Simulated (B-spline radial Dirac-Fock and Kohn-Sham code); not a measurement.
Magnetic form factor of the 5f shell of Cm

System: the free curium atom, configuration [Rn] 5f7 7s2 7p1 (an excited configuration).

Method: Dirac-Fock orbitals of the configuration average with a finite nucleus. Computed with a radial finite-basis atomic code. ⟨j_K⟩ is the integral of the 5f radial density with the spherical Bessel function j_K(4πsr), s = sin θ/λ.

| s (Å⁻¹) | ⟨j0⟩ | ⟨j2⟩ | ⟨j4⟩ | ⟨j6⟩ |
| --- | --- | --- | --- | --- |
| 0 | 1.0000 | 0.0000 | 0.0000 | 0.0000 |
| 0.09 | 0.9027 | 0.0379 | 0.0008 | 0.0000 |
| 0.11 | 0.8589 | 0.0542 | 0.0016 | 0.0000 |
| 0.13 | 0.8096 | 0.0720 | 0.0029 | 0.0001 |
| 0.17 | 0.7002 | 0.1092 | 0.0074 | 0.0004 |
| 0.2 | 0.6137 | 0.1360 | 0.0125 | 0.0009 |
| 0.25 | 0.4721 | 0.1738 | 0.0241 | 0.0026 |
| 0.3 | 0.3439 | 0.1995 | 0.0385 | 0.0057 |
| 0.37 | 0.1985 | 0.2138 | 0.0603 | 0.0123 |
| 0.46 | 0.0739 | 0.2012 | 0.0851 | 0.0240 |
| 0.56 | 0.0029 | 0.1635 | 0.1024 | 0.0384 |
| 0.69 | -0.0231 | 0.1048 | 0.1067 | 0.0545 |
| 0.84 | -0.0123 | 0.0491 | 0.0928 | 0.0649 |
| 1.03 | 0.0110 | 0.0093 | 0.0632 | 0.0648 |
| 1.27 | 0.0245 | -0.0044 | 0.0290 | 0.0510 |
| 1.55 | 0.0208 | 0.0009 | 0.0063 | 0.0300 |

Radial moments of the shell: ⟨r²⟩ = 1.734, ⟨r⁴⟩ = 6.192, ⟨r⁶⟩ = 43.30 in powers of bohr.
